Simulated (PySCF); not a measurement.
B(Cl)3(NH3) (BCl3H3N), SMILES ClB(Cl)Cl.N (of its parts, which are bonded in the computed structure), neutral, multiplicity 1.

Coordinates come from a PBE0-D3(BJ)/def2-SVP optimisation. The structure was generated by enumeration; whether it is a known compound was not checked.

Method: TDA-PBE/def2-SVPD in PySCF.

Vertical excitations; the highest root listed may be one member of a degenerate set. The molecule is in vacuum. State labels are in the subgroup Cs.

Q: Give excitation energies, oscillator strengths and character. (Estimate from the structure and the level; the computed values follow.)

A: 
```json
[
 {"state": "S1", "symmetry": "A\"", "energy (eV)": "5.35", "λ (nm)": "232", "f": "0.000", "main pairs": "HOMO→LUMO 100 %"},
 {"state": "S2", "symmetry": "A'", "energy (eV)": "5.87", "λ (nm)": "211", "f": "0.006", "main pairs": "HOMO−1→LUMO (degenerate set)"},
 {"state": "S3", "symmetry": "A\"", "energy (eV)": "5.87", "λ (nm)": "211", "f": "0.006", "main pairs": "HOMO−2→LUMO (degenerate set)"},
 {"state": "S4", "symmetry": "A'", "energy (eV)": "6.42", "λ (nm)": "193", "f": "0.124", "main pairs": "HOMO−3→LUMO 99 %"},
 {"state": "S5", "symmetry": "A'", "energy (eV)": "6.43", "λ (nm)": "193", "f": "0.014", "main pairs": "HOMO−5→LUMO (degenerate set)"},
 {"state": "S6", "symmetry": "A\"", "energy (eV)": "6.43", "λ (nm)": "193", "f": "0.014", "main pairs": "HOMO−4→LUMO (degenerate set)"},
 {"state": "S7", "symmetry": "A\"", "energy (eV)": "6.97", "λ (nm)": "178", "f": "0.000", "main pairs": "HOMO→LUMO+1 (degenerate set)"},
 {"state": "S8", "symmetry": "A'", "energy (eV)": "6.97", "λ (nm)": "178", "f": "0.000", "main pairs": "HOMO→LUMO+2 (degenerate set)"},
 {"state": "S9", "symmetry": "A\"", "energy (eV)": "7.22", "λ (nm)": "172", "f": "0.000", "main pairs": "HOMO→LUMO+3 98 %"},
 {"state": "S10", "symmetry": "A\"", "energy (eV)": "7.44", "λ (nm)": "167", "f": "0.000", "main pairs": "HOMO−2→LUMO+1 50 %, HOMO−1→LUMO+2 50 %"},
 {"state": "T1", "symmetry": "A\"", "energy (eV)": "5.33", "λ (nm)": "233", "f": "0", "main pairs": "HOMO→LUMO 100 %"},
 {"state": "T2", "symmetry": "A'", "energy (eV)": "5.80", "λ (nm)": "214", "f": "0", "main pairs": "HOMO−1→LUMO (degenerate set)"},
 {"state": "T3", "symmetry": "A\"", "energy (eV)": "5.80", "λ (nm)": "214", "f": "0", "main pairs": "HOMO−2→LUMO (degenerate set)"},
 {"state": "T4", "symmetry": "A'", "energy (eV)": "6.22", "λ (nm)": "199", "f": "0", "main pairs": "HOMO−3→LUMO 100 %"}
]
```
Triplets are in the Tamm–Dancoff approximation.
